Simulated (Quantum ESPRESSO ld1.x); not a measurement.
Species: U74+. Configuration: [Ar]. Calculated with ld1.x of Quantum ESPRESSO 7.5: scalar-relativistic Kohn-Sham, LDA (Slater exchange, Perdew-Zunger correlation), spin-polarised, spherical densities, point nucleus.

Normalised radial functions P(r) = r R(r), r in bohr:

r,2p,3p
0.001425,0.0700,0.0402
0.001978,0.1180,0.0676
0.002724,0.1955,0.1119
0.003751,0.3217,0.1838
0.005165,0.5233,0.2980
0.007113,0.8361,0.4735
0.009796,1.2996,0.7290
0.01349,1.9405,1.0696
0.01873,2.7562,1.4677
0.02579,3.5738,1.7763
0.03552,4.1361,1.7576
0.04891,4.0929,1.1011
0.06735,3.2666,-0.3111
0.09276,1.9420,-2.0117
0.1277,0.7714,-2.9402
0.1773,0.1684,-2.3725
0.2442,0.0176,-1.0644
0.3363,0.0006,-0.2308
0.4631,0.0000,-0.0191

2p: eigenvalue -24286 eV, 0 radial nodes, <r> = 0.0529 bohr, 90 % of the charge inside 0.0863 bohr. 3p: eigenvalue -9918.1 eV, 1 radial node at r = 0.0634 bohr, <r> = 0.141 bohr, 90 % of the charge inside 0.210 bohr.

The calculation behind this took 0.63 s of wall time on one thread (processor not recorded).
